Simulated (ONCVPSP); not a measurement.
Scattering properties, ONCV potential for Nb

ONCVPSP 4.0.1 input, shortened (lines: element, Z, core and valence counts, functional; n l f; lmax; l rc ep ncon nbas qcut; lloc lpopt rc5 dvloc0; l nproj debl; icmod fcfact rcfact), LDA (Perdew-Zunger), scalar-relativistic:

```
  Nb 41.00    7    3        3      upf
    1    0    2.00
    2    0    2.00
    2    1    6.00
    3    0    2.00
    3    1    6.00
    3    2   10.00
    4    0    2.00
    4    1    6.00
    4    2    4.00
    5    0    1.00
    3
    0    3.20    0.00    4    9    1.60
    1    1.95    0.00    3    6    6.70
    2    2.10    0.00    4    9    7.90
    3    2.75    0.13    4    7    4.20
    1    5    1.95    0.00
    0    2    0.90
    1    0    2.90
    2    2    2.30
    3    1    3.50
    0    0.00    0.00
```

The phase is arctan(r·R′/R) of the radial function R(r), unwrapped; energies in Ha, scanned from -3 to 5 Ha. A pole is an energy at which the radial function vanishes at the test radius. The pseudo phase is shifted by a multiple of π to meet the all-electron one at the reference energy, and phase errors are pseudo minus all-electron; the curves can meet again beyond the range given. Levels narrower than the energy grid can be missing from the lists of poles. n/a: not evaluated, since a narrow level or a reset projector energy made the automatic matching unsafe.

Q: For each channel, where are the poles, and over which energies does the pseudopotential scatter like the atom?

A:

```
channel  radius (bohr)  reference energy (Ha)  poles, all-electron  poles, pseudo  unbroken range about the reference energy with phases within 0.05 rad  phase error 1 Ha above the reference energy (rad)
      s           3.24                  -0.15           0.53, 3.40     0.53, 2.96                                                                    n/a                                                n/a
      p           1.98                  -1.27                -0.86    -0.87, 4.12                                                              below 0.2                                             -0.021
      d           2.13                  -0.12                 0.60           0.60                                                        the whole range                                             -0.000
      f           2.79                   0.13           1.46, 3.84     1.56, 4.33                                                              below 1.6                                             +0.019
```

Note: ghosts flagged at negative energy: s at -1.95 eV; no localised positive-energy state flagged. A true bound ghost makes a file unfit for plane-wave use.

Phases in the p channel:

| E (Ha) | all-electron | pseudo |
| --- | --- | --- |
| -2.98 | 1.216 | 1.211 |
| -2.76 | 1.177 | 1.170 |
| -2.54 | 1.121 | 1.112 |
| -2.32 | 1.034 | 1.022 |
| -2.10 | 0.880 | 0.862 |
| -1.88 | 0.545 | 0.518 |
| -1.66 | -0.230 | -0.255 |
| -1.44 | -1.006 | -1.008 |
| -1.22 | -1.344 | -1.344 |
| -1.00 | -1.505 | -1.507 |
| -0.78 | -1.602 | -1.608 |
| -0.56 | -1.673 | -1.684 |
| -0.34 | -1.733 | -1.751 |
| -0.12 | -1.790 | -1.817 |
| 0.10 | -1.850 | -1.894 |
| 0.32 | -1.920 | -1.991 |
| 0.54 | -2.008 | -2.129 |
| 0.76 | -2.131 | -2.349 |
| 0.98 | -2.314 | -2.722 |
| 1.20 | -2.604 | -3.269 |
| 1.42 | -3.039 | -3.770 |
| 1.64 | -3.524 | -4.082 |
| 1.86 | -3.890 | -4.264 |
| 2.08 | -4.122 | -4.378 |
| 2.30 | -4.268 | -4.456 |
| 2.52 | -4.366 | -4.513 |
| 2.74 | -4.435 | -4.556 |
| 2.96 | -4.487 | -4.591 |
| 3.18 | -4.528 | -4.620 |
| 3.40 | -4.561 | -4.646 |
| 3.62 | -4.588 | -4.668 |
| 3.84 | -4.612 | -4.688 |
| 4.06 | -4.632 | -4.707 |
| 4.28 | -4.650 | -4.725 |
| 4.50 | -4.666 | -4.743 |
| 4.72 | -4.681 | -4.762 |
| 4.94 | -4.696 | -4.781 |

Time and hardware: the ONCVPSP run behind this took 3 s of wall time on one thread (processor not recorded).
